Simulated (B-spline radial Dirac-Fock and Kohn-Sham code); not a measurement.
**Compton profile of Db³⁶⁺**

System: dubnium as Db³⁶⁺ in the configuration [Xe] 4f14 5d1 (predicted ground configuration).

These are calculated numbers from an atomic code on a B-spline grid; the model is the impulse approximation on Dirac-Fock densities. pz is in atomic units of momentum; subshell profiles are per electron, for a selection of subshells; open shells are spread over both j values by their weights.

```tsv
pz	J total	J 3d5/2	J 5s1/2	J 5p1/2	J 5d5/2
0	3.224	0.0214	0.159	0.104	0.0905
0.4	3.215	0.0214	0.155	0.104	0.0905
0.5	3.210	0.0214	0.153	0.104	0.0905
0.6	3.203	0.0214	0.150	0.104	0.0905
0.8	3.187	0.0214	0.144	0.103	0.0904
1	3.165	0.0214	0.136	0.103	0.0904
1.2	3.138	0.0214	0.127	0.103	0.0904
1.4	3.106	0.0214	0.118	0.102	0.0903
1.6	3.068	0.0214	0.108	0.100	0.0901
1.8	3.025	0.0214	0.0974	0.0983	0.0897
2	2.977	0.0214	0.0872	0.0959	0.0892
2.5	2.840	0.0214	0.0638	0.0875	0.0865
3	2.684	0.0214	0.0453	0.0761	0.0813
4	2.368	0.0214	0.0259	0.0493	0.0628
5	2.106	0.0214	0.0223	0.0270	0.0394
7	1.730	0.0212	0.0187	0.0115	0.0111
10	1.214	0.0206	0.00531	0.00934	0.00743
15	0.6430	0.0173	0.00307	0.00171	0.00216
20	0.3796	0.0124	0.00112	0.00124	0.000661
30	0.1578	0.00445	0.000320	0.000356	0.000481
40	0.07865	0.00134	0.000197	8.07e-05	0.000178
60	0.02685	0.000131	2.03e-05	6.19e-05	1.81e-05
100	0.006869	3.17e-06	8.88e-06	1.51e-05	< 1e-6
```

J(0) = 3.224. The 5p3/2 subshell gives the largest part, 14 %.

Mean momentum ⟨p⟩ by subshell (a.u.): 1s1/2 148, 2s1/2 52.3, 2p1/2 67.0, 2p3/2 48.4, 3s1/2 25.1, 3p1/2 29.8, 3p3/2 24.3, 3d3/2 29.1, 3d5/2 27.7, 4s1/2 13.7, 4p1/2 15.4, 4p3/2 13.2, 4d3/2 15.0, 4d5/2 14.4, 4f5/2 16.1, 4f7/2 15.8, 5s1/2 7.95, 5p1/2 8.66, 5p3/2 7.78, 5d3/2 8.45, 5d5/2 8.24.
